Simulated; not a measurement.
PBE against CCSD(T) for [CaH3]−, multiplicity 1. Each level is taken at its own relaxed geometries (where no basis is named, def2-TZVPD; correlated levels with the program's default frozen cores; DFT functionals carry a dispersion term only where D3 is named; B3LYP without a tag has the VWN-RPA local term).

The structure compared is the lowest at CCSD(T) among those that both levels reach and that pass the checks made (modes over 15 cm⁻¹, clear bonding, no singlet with degenerate open orbitals and, where defined, T1 under 0.022 for singlets or 0.03 for open shells and <S²> within 0.1 of the pure value). Its geometry at PBE:

```xyz
4

Ca     0.0000     0.0000     0.0000
H     -1.0674     0.0000     1.8488
H     -1.0674     0.0000    -1.8488
H      2.1349     0.0000     0.0000
```
Charge -1, spin multiplicity 1.

```
quantity                               B3LYP/6-31G*     HF    PBE  MP2/6-31G*    MP2     CCSD(T)
-------------------------------------  ------------  -----  -----  ----------  -----  ----------
mean Ca–H bond (Å)                            2.135  2.182  2.135       2.178  2.143  (withheld)
highest mode (cm⁻¹)                            1145   1139   1116        1143   1152  (withheld)
harmonic zero-point energy (kcal/mol)          6.41   6.46   6.20        6.49   6.50  (withheld)
```

Task: Estimate the withheld CCSD(T) values from the levels shown.

Result: 
- mean Ca–H bond (Å), CCSD(T): 2.153
- highest mode (cm⁻¹), CCSD(T): 1120
- harmonic zero-point energy (kcal/mol), CCSD(T): 6.33

PBE − CCSD(T): mean Ca–H bond (Å) -0.018; highest mode (cm⁻¹) -5; harmonic zero-point energy (kcal/mol) -0.13.

The ab initio and DFT runs are restricted. Only some starts were tried; other isomers or loose complexes may lie lower. Modes are matched by rank, not by symmetry. 

CCSD(T) is a level with limits of its own, so these are differences from it and not errors. Atoms up to krypton are treated without relativity. Differences are taken before rounding.
MP2/6-31G*, MP2, CCSD(T): Frozen core orbitals: 5, fewer than the noble-gas cores hold.
Bonds are judged by distance (1.2 times the sum of covalent radii, 1.32 for bridging hydrogen, 1.5 where pieces are held stiffly; atoms across a flat four-ring of two O, N, S or halogen bridges, and doubly bridged s-block atoms, are not joined).
